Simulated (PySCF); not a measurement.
Species: trans-Si(py)2Cl4, C10H10Cl4N2Si.
Bonds: Si1–N2, Si1–N13, Si1–Cl24, Si1–Cl25, Si1–Cl26, Si1–Cl27, N2–C3, N2–C7, C3–C4, C4–C5, C5–C6, C6–C7, N13–C14, N13–C18, C14–C15, C15–C16, C16–C17, C17–C18. Hydrogens: H8 on C3; H9 on C4; H10 on C5; H11 on C6; H12 on C7; H19 on C14; H20 on C15; H21 on C16; H22 on C17; H23 on C18.

The closed-shell ground state was solved at several levels (PySCF, density fitting, gas phase, non-relativistic). Geometry: PBE0-D3(BJ)/def2-SVP, one conformer, isolated molecule. The dipole stays under 0.02 D at every level.

```json
{"level": "PBE0/pcSseg-1", "basis functions": "374", "total energy (Eh)": "-2625.6263", "HOMO (eV)": "-7.03", "LUMO (eV)": "-2.03", "gap (eV)": "5.00"}
{"level": "wB97X-D/def2-SVPD", "basis functions": "452", "total energy (Eh)": "-2625.9191", "HOMO (eV)": "-8.84", "LUMO (eV)": "-0.28", "gap (eV)": "8.56"}
```

Estimate the row for wB97X-D/pcSseg-1, a basis of 374 functions; the other rows only guide the guess.

Total energy -2626.7394 Eh, HOMO -8.92 eV, LUMO -0.31 eV, gap 8.61 eV.

Over all these levels, which gives the widest orbital gap and which the narrowest?

wB97X-D/pcSseg-1 (range-separated hybrid) has the widest, 8.61 eV, and PBE0/pcSseg-1 (global hybrid, 25 % exact exchange) the narrowest, 5.00 eV. The two share the basis. From the narrowest to the widest the HOMO moves by -1.89 eV and the LUMO by +1.72 eV.

The pairwise dispersion term of wB97X-D wasn't added to the energies; at a given geometry it leaves orbitals and properties as they are.

Wall-clock times with 27 atoms in the input: PBE0/pcSseg-1 NMR shielding, 2.1 min; wB97X-D/pcSseg-1 NMR shielding, 2.6 min; TDDFT wB97X-D/def2-SVPD, 3.7 min. They ran on 2 threads of Intel Xeon 6975P-C. This isn't a like-for-like benchmark. The hosts were shared with other jobs.
